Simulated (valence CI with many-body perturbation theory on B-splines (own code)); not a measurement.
**Missing levels of Mc84+**

Computed by valence CI with perturbative core correlation (CI+MBPT): three valence electrons over a frozen Dirac-Fock core [Ar] 3d10, radial functions for each j: 11 s, 11 p, 9 d, 7 f, 5 g, 2 h, 1 i, with the one-electron correlation potential Σ1 (screened to all orders), the two-electron term Σ2, the three-electron term Σ3, Breit, model QED; selected single and double excitations, second order for the rest (own B-spline code, finite nucleus).

No measured spectrum was set against this ion. As an estimate, large intervals hold to a few tenths of a per cent, small ones and those within an open d or f shell to about a per cent. The start configuration was taken from a lighter ion of the sequence.

```csv
Level,E (eV)
(4s^2 4p1/2) J=1/2,0.0
(4s 4p1/2^2) J=1/2,217.9
(4s^2 4p3/2) J=3/2,1133.0
(4s 4p1/2 4p3/2) J=3/2 [a],?
(4s 4p1/2 4p3/2) J=5/2,1339.9
(4s 4p1/2 4p3/2) J=3/2 [b],?
(4s 4p1/2 4p3/2) J=1/2,1363.0
(4s^2 4d3/2) J=3/2,1454.0
(4p1/2^2 4p3/2) J=3/2,1577.2
(4s 4p1/2 4d3/2) J=3/2 [a],1627.6
(4s 4p1/2 4d3/2) J=5/2,1644.4
(4s^2 4d5/2) J=5/2,1647.7
(4s 4p1/2 4d3/2) J=1/2,1668.5
(4s 4p1/2 4d3/2) J=3/2 [b],?
(4s 4p1/2 4d5/2) J=5/2 [a],1839.3
(4s 4p1/2 4d5/2) J=7/2,1853.3
(4s 4p1/2 4d5/2) J=5/2 [b],?
(4s 4p1/2 4d5/2) J=3/2,?
(4p1/2^2 4d3/2) J=3/2,?
(4s^2 4f5/2) J=5/2,1965.1
```

Levels are named by their leading jj configuration (3d3/2^4 stands for four electrons in 3d with j = 3/2), which in mixed levels can hold well under half, so a name can repeat and another be missing. Letters in brackets count levels of one name in rising energy.

Problem. The levels stand in rising order. What does the calculation give for the missing energies?

Solution. (4s 4p1/2 4p3/2) J=3/2 [a] 1323.0; (4s 4p1/2 4p3/2) J=3/2 [b] 1359.8; (4s 4p1/2 4d3/2) J=3/2 [b] 1673.8; (4s 4p1/2 4d5/2) J=5/2 [b] 1863.7; (4s 4p1/2 4d5/2) J=3/2 1866.2; (4p1/2^2 4d3/2) J=3/2 1876.3.

Time and hardware: the calculation behind this took 5.2 min of wall time on one thread of AMD EPYC 7R43 (Zen 3). The host was shared with other jobs, which can slow a run.
